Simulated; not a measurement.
Values are calculated unless marked as measured or tabulated.
Numerical settings for neutral curium, [Rn] 5f7 6d1 7s2. Level of theory: Dirac Kohn-Sham, PBEsol, spin-unpolarised, spherical densities, point nucleus; open shells fill j = l - 1/2 first (a radial shooting solver on a logarithmic mesh with Libxc functionals). The defaults (mesh step 0.008 in ln r, mesh end at 40 bohr or more with all orbitals vanishing there, Anderson mixing 0.5 over 9 steps, residual threshold near 1e-9 with the energy settled to 1e-9 hartree or 1e-11 of itself, here a cap of 51 iterations) give E = -31359.033 hartree and 6d3/2 at -2.261 eV in 15 iterations. Times are rough (one thread of a shared host). Changes against that run (0 stands for a change within the tolerance of the run):

setting                    iterations         converged  E (mhartree)  e(6d3/2) (meV)  CPU (s)
mesh step in ln r 0.12              4                no      diverged               -     0.02
mesh step in ln r 0.005            15               yes             0               0     0.51
mesh step in ln r 0.2               4                no      diverged               -     0.02
mesh end (bohr) 3                  14  level above zero     +4.29e+03       +2.78e+04     0.22
mesh end (bohr) 5                  15  level above zero          +301       +4.41e+03     0.25
residual threshold 0.001            9               yes             0           +3.96     0.25
residual threshold 1e-05           11               yes             0          +0.126     0.27
mixing 0.01                        51                no             0           -0.14        1
linear mixing, mixing 0.2          51                no             0         -0.0126     0.77
linear mixing, mixing 0.8          51                no     +1.55e+04       -9.23e+04      1.9
mixing history 3                   19               yes             0               0     0.37
iteration cap 3                     3                no         +67.6            -891     0.09

Settled on a wrong energy, with an occupied level pushed above zero by the early mesh end: mesh end (bohr) 3 (+4.29 hartree); mesh end (bohr) 5 (+0.301 hartree). Apart from these: no run marked as converged misses the energy by more than 1 mhartree. A mesh that ends early acts as a hard wall.

Hardware for the timed runs behind this: one thread of Arm Neoverse N1. The machines were shared with other jobs.
